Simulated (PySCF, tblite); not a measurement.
Species: C6H14N2.
SMILES: `CC/C=N\NC(C)C`

Jobs on this species (22 atoms, 64 electrons) with PySCF (density fitting) and tblite. Hardware of each: an Arm Neoverse V1 with one thread (shared host). Other jobs ran on the host; a repeat could differ by tens of per cent or more.

| level and settings | work | basis functions | SCF cycles | wall time |
| --- | --- | --- | --- | --- |
| GFN2-xTB | Hessian by finite differences | – | – | – |
| PBE0/pcSseg-1 | shieldings, charges and field gradients, density and orbital grids written | 206 | ? | ? |
| GFN2-xTB | L-BFGS relaxation | – | – | – |

Fill in the missing figures.

- PBE0/pcSseg-1; shieldings, charges and field gradients, density and orbital grids written: 43 s, 14 SCF cycles

---

Species: TeBr2.
SMILES: `Br[Te]Br`

Jobs on this species (3 atoms, 122 electrons) with PySCF (density fitting). Hardware of each: one thread, Arm Neoverse V1, shared host. Other jobs ran on the host; a repeat could differ by tens of per cent or more.

```
                level and settings                                                                                                              work  basis functions  SCF cycles  wall time
PBE0-D3(BJ)/def2-SVP, grid level 1                                                                       geometry optimisation from a GFN2-xTB start               90           ?          ?
   PBE0/pcSseg-1 (def2-TZVP on Te)                                        shieldings, charges and field gradients, density and orbital grids written              132          12       12 s
               CAM-B3LYP/def2-SVPD  10 singlets by full TDDFT, 4 Tamm–Dancoff triplets, polarisability, ΔSCF ions, density and orbital grids written              117          14       29 s
    KT2/pcSseg-1 (def2-TZVP on Te)                                                                                                        shieldings              132          14       13 s
```

Question: Fill in the missing figures.

Answer: 
- PBE0-D3(BJ)/def2-SVP, grid level 1; geometry optimisation from a GFN2-xTB start: 22 s, 30 SCF cycles

Question: What do all jobs in the table cost together?

Answer: About 76 s; the longest takes about 38 % of that, and about 2.4 times as long as the shortest.

---

C5H9GeNO2.
Atom-mapped SMILES: `[CH3:1][C:2](=[O:3])/[CH:4]=[N:5]\[Ge@@H:6]1[CH2:7][CH2:8][O:9]1` (hydrogens: H10, H11, H12 on C1; H13 on C4; H14 on Ge6; H15, H16 on C7; H17, H18 on C8)

Jobs on this species (18 atoms, 94 electrons) with PySCF (density fitting) and tblite. Hardware of each: Arm Neoverse V1, one thread, no GPU (shared host). The host was shared with other jobs, so the times are rough.

```tsv
level and settings	work	basis functions	SCF cycles	wall time
GFN2-xTB	Hessian by finite differences	–	–	–
GFN2-xTB	L-BFGS relaxation	–	–	–
PBE0/pcSseg-1	shieldings, ring-centre shieldings, charges and field gradients	222	?	?
```

Q: Fill in the missing figures.

A: 
- PBE0/pcSseg-1; shieldings, ring-centre shieldings, charges and field gradients: 77 s, 14 SCF cycles

---

Species: C6H9BO2SSi.
SMILES: `OB(O)c1ccccc1S[SiH3]`

Jobs on this species (20 atoms, 96 electrons) with PySCF (density fitting) and tblite. Hardware of each: one thread, Intel Xeon 6975P-C (x86_64), shared host. Other jobs ran on the host; a repeat could differ by tens of per cent or more.

| level and settings | work | basis functions | SCF cycles | wall time |
| --- | --- | --- | --- | --- |
| GFN2-xTB | L-BFGS relaxation | – | – | – |
| PBE0/pcSseg-1 | shieldings, ring-centre shieldings, charges and field gradients | 246 | 14 | 44 s |
| GFN2-xTB | Hessian by finite differences | – | – | – |

**Question.** Fill in the missing figures.

**Answer.** 
